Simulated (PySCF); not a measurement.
Run record: excited-state job, `C=[C]1CC[CH2][Ge@@H]1[Cl]`.

Computed with TDDFT CAM-B3LYP/def2-SVPD, vertical, gas phase, core orbitals frozen in the response (PySCF 2.14.0, density-fitted response routines). Geometry: GFN2-xTB. The command runs a driver script over a list of jobs; the input below is this job's line of settings and its coordinates in Å.

Command:
```bash
OMP_NUM_THREADS=1 python probes_run.py task.json out
```

Input:
```
{"job": {"kind": "uv", "xc": "CAM-B3LYP", "basis": "def2-SVPD", "nstates": 8, "ntriplets": 3}, "charge": 0, "multiplicity": 1}
C      1.861799    -1.496321     0.232067
C      0.878773    -0.642752     0.004982
C     -0.489123    -1.016579    -0.490875
C     -1.527504    -0.109723     0.179356
C     -1.128219     1.355584    -0.002779
Ge     0.851300     1.317235     0.268116
Cl     1.899727     2.367640    -1.243444
H      1.751803    -2.559071     0.067516
H      2.824794    -1.165920     0.587129
H     -0.709433    -2.068874    -0.304582
H     -0.520655    -0.848792    -1.572561
H     -2.519688    -0.296631    -0.236365
H     -1.560075    -0.348003     1.245158
H     -1.674558     2.002715     0.680164
H     -1.350254     1.684964    -1.019271
H      1.403714     1.833473     1.593979
```

**Question.** Give the output.

**Answer.** 
```
coarse grid: 61880 points
cycle   1  E = -2732.5964152053  dE =  2.751e-01  |g| = 5.532e-01  |ddm| = 6.260e+00
cycle   2  E = -2732.6065626282  dE = -1.015e-02  |g| = 5.713e-01  |ddm| = 1.838e+00
cycle   3  E = -2732.6571581436  dE = -5.060e-02  |g| = 3.166e-02  |ddm| = 9.278e-01
cycle   4  E = -2732.6573237625  dE = -1.656e-04  |g| = 1.714e-02  |ddm| = 9.889e-02
cycle   5  E = -2732.6573926455  dE = -6.888e-05  |g| = 2.429e-03  |ddm| = 3.403e-02
cycle   6  E = -2732.6573939083  dE = -1.263e-06  |g| = 1.535e-03  |ddm| = 9.298e-03
final grid: 129176 points
cycle   7  E = -2732.6573813026  dE =  4.033e-07  |g| = 2.051e-03  |ddm| = 8.591e-03
cycle   8  E = -2732.6573803103  dE =  9.922e-07  |g| = 2.870e-03  |ddm| = 7.601e-03
cycle   9  E = -2732.6573823659  dE = -2.056e-06  |g| = 6.243e-05  |ddm| = 4.363e-03
cycle  10  E = -2732.6573823669  dE = -1.031e-09  |g| = 1.460e-05  |ddm| = 1.291e-04
cycle  11  E = -2732.6573823670  dE = -1.164e-10  |g| = 5.459e-06  |ddm| = 6.406e-05
converged SCF energy = -2732.6573823670

Static polarisability (au): isotropic 99.720, principal 82.674 106.855 109.629

Singlet excitations
state   eV       nm        f      main configurations
  1   5.9041    210.0   0.01162   H->L 0.46, H-1->L 0.44
  2   6.6449    186.6   0.25322   H->L 0.49, H-1->L 0.39
  3   6.9429    178.6   0.04496   H-2->L 0.70, H-1->L 0.10
  4   7.2075    172.0   0.01656   H->L+1 0.41, H->L+2 0.14, H-2->L 0.10
  5   7.3265    169.2   0.01470   H->L+3 0.31, H->L+1 0.23, H-1->L+1 0.22
  6   7.4546    166.3   0.05219   H->L+3 0.34, H-1->L+3 0.17, H->L+1 0.15
  7   7.5323    164.6   0.01758   H->L+2 0.37, H-1->L+1 0.32
  8   7.7892    159.2   0.00922   H-1->L+3 0.47, H-1->L+1 0.18

Triplet excitations (Tamm-Dancoff, eV): 4.1760 5.5123 6.5228
```

The SCF starts on a coarse grid where the log names one; the energy can jump when the final grid takes over, and dE then counts from the start density on the new grid. H and L stand for HOMO and LUMO; the number after each pair is its weight.

**Question.** Give the mean polarisability as a volume in Å³, and the ratio of the largest to the smallest principal value.

**Answer.** 99.720 au × 0.148185 = 14.78 Å³; 109.629/82.674 = 1.33.

Summary of the converged run: HOMO -8.90 eV, LUMO 0.40 eV; lowest singlet 5.90 eV; lowest triplet 4.18 eV (Tamm–Dancoff); mean polarisability 99.7 au.

 The CAM-B3LYP/def2-SVPD calculation is non-relativistic and has no spin–orbit coupling, an omission that weighs most on germanium.

On one thread, Arm Neoverse N1 (aarch64), no GPU, shared host with 64 logical CPUs at a one-minute load of 62, this took 2.4 min wall (with the writing of density and orbital grids) and 1.1 GiB of memory at its peak.

One conformer stands for the species.
Labels such as C1 count atoms from 1, the log's own numbers from 0.
